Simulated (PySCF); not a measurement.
An unknown gives this computed stick spectrum. Method: TDDFT B3LYP/def2-SVPD, vertical, gas phase, core orbitals frozen in the response in PySCF 2.14.0, density-fitted response routines. Geometries: PBE0-D3(BJ)/def2-SVP, one conformer each. Relativistic effects are left out although some hold elements past zinc.

```tsv
state	E (eV)	f
S1	5.11	0.153
S2	5.36	0.0075
S3	5.38	0.0051
S4	5.55	0.206
S5	6.25	0.0014
S6	6.33	0.0038
```

Task: Which structure fits? All have the formula C6H9Br.
A. `Br[C@@H]1C[C@H]2C[C@@H]1C2`
B. `C[C@@H]1C=C[C@]1(C)Br`
C. `Br[C@H]1[C@@H]2CC[C@H]1C2`
D. `C=C(Br)C(=C)CC`

Result: D. Its S1, at 5.11 eV, is the lowest among the candidates; the nearest of the others has S1 at 5.47 eV. S1 is HOMO→LUMO (67%), HOMO-1→LUMO (25%). Löwdin shares by element: HOMO carbon 62% or more, bromine 14% (atoms not listed hold the other 25%); LUMO carbon 78% or more (atoms not listed hold the other 22%). At the same level the other candidates give, for their lowest levels:
- `Br[C@@H]1C[C@H]2C[C@@H]1C2`: 6.00 eV (f 0.002); 6.07 eV (f 0.001); 7.04 eV (f 0.031); 7.12 eV (f 0.027); 7.49 eV (f 0.009); HOMO -7.42, LUMO -0.25 eV
- `C[C@@H]1C=C[C@]1(C)Br`: 5.47 eV (f 0.027); 5.58 eV (f 0.000); 6.15 eV (f 0.063); 6.47 eV (f 0.051); 6.56 eV (f 0.008); HOMO -7.17, LUMO -0.83 eV
- `Br[C@H]1[C@@H]2CC[C@H]1C2`: 5.98 eV (f 0.001); 6.14 eV (f 0.002); 7.01 eV (f 0.043); 7.17 eV (f 0.023); 7.46 eV (f 0.000); HOMO -7.35, LUMO -0.24 eV

Conformer computed: `[CH2:1]=[C:2]([Br:3])[C:4](=[CH2:5])[CH2:6][CH3:7]`: C1–C2–C4–C5 174°, C2–C4–C6–C7 -76°.

Time and hardware: 4 timed runs behind this (TDDFT B3LYP/def2-SVPD; inputs of 16 atoms) took 41 s to 1.8 min of wall time each, on one thread of AMD EPYC 9B14 or Intel Xeon Platinum 8259CL (where recorded). Some hosts were shared, so the times are rough.
